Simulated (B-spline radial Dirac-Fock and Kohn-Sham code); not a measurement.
**X-ray scattering factor of Cf⁴⁰⁺**

System: californium as Cf⁴⁰⁺, [Kr] 4d10 4f12.

The computed values come from a radial atomic solver: Dirac-Fock densities. f₀ is the Fourier transform of the spherical electron density, S the Waller-Hartree incoherent function, and s = sin θ/λ.

| s (Å⁻¹) | f₀ | S |
| --- | --- | --- |
| 0 | 58.000 | 0.000 |
| 0.05 | 57.935 | 0.046 |
| 0.1 | 57.742 | 0.181 |
| 0.15 | 57.421 | 0.406 |
| 0.2 | 56.977 | 0.716 |
| 0.25 | 56.413 | 1.108 |
| 0.3 | 55.734 | 1.576 |
| 0.35 | 54.948 | 2.116 |
| 0.4 | 54.060 | 2.719 |
| 0.45 | 53.080 | 3.380 |
| 0.5 | 52.015 | 4.092 |
| 0.6 | 49.670 | 5.636 |
| 0.7 | 47.100 | 7.294 |
| 0.8 | 44.385 | 9.013 |
| 0.9 | 41.601 | 10.749 |
| 1 | 38.816 | 12.466 |
| 1.1 | 36.093 | 14.140 |
| 1.2 | 33.483 | 15.753 |
| 1.4 | 28.747 | 18.776 |
| 1.6 | 24.792 | 21.532 |
| 1.8 | 21.648 | 24.062 |
| 2 | 19.234 | 26.410 |
| 2.5 | 15.461 | 31.633 |
| 3 | 13.263 | 35.950 |
| 3.5 | 11.473 | 39.358 |
| 4 | 9.811 | 42.003 |
| 5 | 7.167 | 45.813 |
| 6 | 5.653 | 48.479 |

f₀ starts at the number of electrons, 58, and has fallen to half at s ≈ 1.39 Å⁻¹. The sum of ⟨r²⟩ over the electrons is 3.516 bohr².
